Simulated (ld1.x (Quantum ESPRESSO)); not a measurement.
## americium PAW: all-electron and pseudo phase curves

- Element: Am
- Generator: ld1.x (Quantum ESPRESSO) 7.5
- Type: PAW
- Functional: LDA (PZ)
- Relativity: fully relativistic
- Frozen core: [Xe] 4f14
- Valence charge: 27
- Reference configuration: 5d10 5f7 6s2 6p6 6d0 7s2 7p0
- Partial waves: 6s (bound): rcut 1.75, rcutus 1.85 bohr; 7s (bound): rcut 1.75, rcutus 1.85 bohr; 6p (bound): rcut 2.90, rcutus 3.40 bohr; 7p (bound, empty): rcut 2.90, rcutus 3.40 bohr; 5d (bound): rcut 1.45, rcutus 1.55 bohr; 6d (bound, empty): rcut 1.45, rcutus 1.55 bohr; 5f (bound): rcut 0.95, rcutus 1.05 bohr; 5f channel at 2.05 Ry: rcut 0.95, rcutus 1.05 bohr
- Local potential: all-electron potential smoothed inside 2.85 bohr (lloc = -1)
- Core correction: a·sin(br)/r model core, default radius (ld1.x builds one for every PAW set, though the input has nlcc=.false.)
- Augmentation charge: BESSEL, radius 0.80 bohr

Open shells are filled in proportion to 2j + 1 (rel_dist='average').

The phase is arctan(r·u′/u) with u = r·R(r), unwrapped; energies in Ry, scanned from -10 to 5 Ry. A pole is an energy at which the radial function vanishes at the test radius. The pseudo phase is shifted by a multiple of π to meet the all-electron one at the reference energy, and phase errors are pseudo minus all-electron; the curves can meet again beyond the range given. Levels narrower than the energy grid can be missing from the lists of poles.

**Question.** For each channel, where are the poles, and over which energies does the pseudopotential scatter like the atom?

**Answer.**

```tsv
channel	radius (bohr)	reference energy (Ry)	poles, all-electron	poles, pseudo	unbroken range about the reference energy with phases within 0.05 rad	phase error 1 Ry above the reference energy (rad)
p1/2	3.68	-0.11	-2.27, 1.58	-2.27, 1.26, 4.49	below 1.1	-0.038
p3/2	3.68	-0.06	-1.45, 2.19	-1.44, -0.29, 1.19	-0.2 to 0.1	-0.293
d3/2	3.68	-0.12	0.32, 3.84	0.32, 4.20	below 1.4	+0.008
d5/2	3.68	-0.09	0.41, 4.00	0.42, 4.35	below 1.5	+0.006
f5/2	3.68	-0.24	-0.20, 2.49	-0.20, 2.49	below 4.2	+0.001
f7/2	3.68	-0.15	-0.12, 2.53	-0.12, 2.53	below 4.2	+0.001
```

The ghost test of this file was not conclusive.

Phases in the p3/2 channel:

```json
{"E (Ry)": "-10.00", "all-electron": "1.483", "pseudo": "4.625"}
{"E (Ry)": "-9.76", "all-electron": "1.482", "pseudo": "4.624"}
{"E (Ry)": "-9.52", "all-electron": "1.481", "pseudo": "4.623"}
{"E (Ry)": "-9.28", "all-electron": "1.479", "pseudo": "4.622"}
{"E (Ry)": "-9.04", "all-electron": "1.478", "pseudo": "4.620"}
{"E (Ry)": "-8.80", "all-electron": "1.477", "pseudo": "4.619"}
{"E (Ry)": "-8.56", "all-electron": "1.475", "pseudo": "4.618"}
{"E (Ry)": "-8.32", "all-electron": "1.474", "pseudo": "4.616"}
{"E (Ry)": "-8.08", "all-electron": "1.472", "pseudo": "4.615"}
{"E (Ry)": "-7.84", "all-electron": "1.471", "pseudo": "4.613"}
{"E (Ry)": "-7.60", "all-electron": "1.469", "pseudo": "4.612"}
{"E (Ry)": "-7.36", "all-electron": "1.467", "pseudo": "4.610"}
{"E (Ry)": "-7.12", "all-electron": "1.466", "pseudo": "4.608"}
{"E (Ry)": "-6.88", "all-electron": "1.464", "pseudo": "4.606"}
{"E (Ry)": "-6.64", "all-electron": "1.462", "pseudo": "4.604"}
{"E (Ry)": "-6.40", "all-electron": "1.459", "pseudo": "4.602"}
{"E (Ry)": "-6.16", "all-electron": "1.457", "pseudo": "4.600"}
{"E (Ry)": "-5.92", "all-electron": "1.454", "pseudo": "4.598"}
{"E (Ry)": "-5.68", "all-electron": "1.452", "pseudo": "4.595"}
{"E (Ry)": "-5.44", "all-electron": "1.449", "pseudo": "4.593"}
{"E (Ry)": "-5.20", "all-electron": "1.446", "pseudo": "4.590"}
{"E (Ry)": "-4.96", "all-electron": "1.442", "pseudo": "4.587"}
{"E (Ry)": "-4.72", "all-electron": "1.439", "pseudo": "4.583"}
{"E (Ry)": "-4.48", "all-electron": "1.435", "pseudo": "4.580"}
{"E (Ry)": "-4.24", "all-electron": "1.430", "pseudo": "4.576"}
{"E (Ry)": "-4.00", "all-electron": "1.425", "pseudo": "4.571"}
{"E (Ry)": "-3.76", "all-electron": "1.420", "pseudo": "4.566"}
{"E (Ry)": "-3.52", "all-electron": "1.414", "pseudo": "4.561"}
{"E (Ry)": "-3.28", "all-electron": "1.407", "pseudo": "4.554"}
{"E (Ry)": "-3.04", "all-electron": "1.399", "pseudo": "4.547"}
{"E (Ry)": "-2.80", "all-electron": "1.389", "pseudo": "4.538"}
{"E (Ry)": "-2.56", "all-electron": "1.376", "pseudo": "4.527"}
{"E (Ry)": "-2.32", "all-electron": "1.359", "pseudo": "4.513"}
{"E (Ry)": "-2.08", "all-electron": "1.334", "pseudo": "4.490"}
{"E (Ry)": "-1.84", "all-electron": "1.280", "pseudo": "4.442"}
{"E (Ry)": "-1.60", "all-electron": "0.794", "pseudo": "3.999"}
{"E (Ry)": "-1.36", "all-electron": "-1.677", "pseudo": "1.477"}
{"E (Ry)": "-1.12", "all-electron": "-1.768", "pseudo": "1.395"}
{"E (Ry)": "-0.88", "all-electron": "-1.819", "pseudo": "1.354"}
{"E (Ry)": "-0.64", "all-electron": "-1.871", "pseudo": "1.317"}
{"E (Ry)": "-0.40", "all-electron": "-1.939", "pseudo": "1.319"}
{"E (Ry)": "-0.16", "all-electron": "-2.048", "pseudo": "-2.058"}
{"E (Ry)": "0.08", "all-electron": "-2.254", "pseudo": "-2.282"}
{"E (Ry)": "0.32", "all-electron": "-2.736", "pseudo": "-3.155"}
{"E (Ry)": "0.56", "all-electron": "-3.616", "pseudo": "-4.229"}
{"E (Ry)": "0.80", "all-electron": "-4.175", "pseudo": "-4.542"}
{"E (Ry)": "1.04", "all-electron": "-4.410", "pseudo": "-4.666"}
{"E (Ry)": "1.28", "all-electron": "-4.529", "pseudo": "-4.736"}
{"E (Ry)": "1.52", "all-electron": "-4.600", "pseudo": "-4.786"}
{"E (Ry)": "1.76", "all-electron": "-4.650", "pseudo": "-4.827"}
{"E (Ry)": "2.00", "all-electron": "-4.687", "pseudo": "-4.866"}
{"E (Ry)": "2.24", "all-electron": "-4.718", "pseudo": "-4.908"}
{"E (Ry)": "2.48", "all-electron": "-4.746", "pseudo": "-4.955"}
{"E (Ry)": "2.72", "all-electron": "-4.772", "pseudo": "-5.015"}
{"E (Ry)": "2.96", "all-electron": "-4.800", "pseudo": "-5.096"}
{"E (Ry)": "3.20", "all-electron": "-4.830", "pseudo": "-5.219"}
{"E (Ry)": "3.44", "all-electron": "-4.868", "pseudo": "-5.424"}
{"E (Ry)": "3.68", "all-electron": "-4.918", "pseudo": "-5.794"}
{"E (Ry)": "3.92", "all-electron": "-4.993", "pseudo": "-6.379"}
{"E (Ry)": "4.16", "all-electron": "-5.129", "pseudo": "-6.916"}
{"E (Ry)": "4.40", "all-electron": "-5.444", "pseudo": "-7.230"}
{"E (Ry)": "4.64", "all-electron": "-6.312", "pseudo": "-7.404"}
{"E (Ry)": "4.88", "all-electron": "-7.163", "pseudo": "-7.509"}
```

Time and hardware: the run behind this took 4.1 s on one thread (processor not recorded).
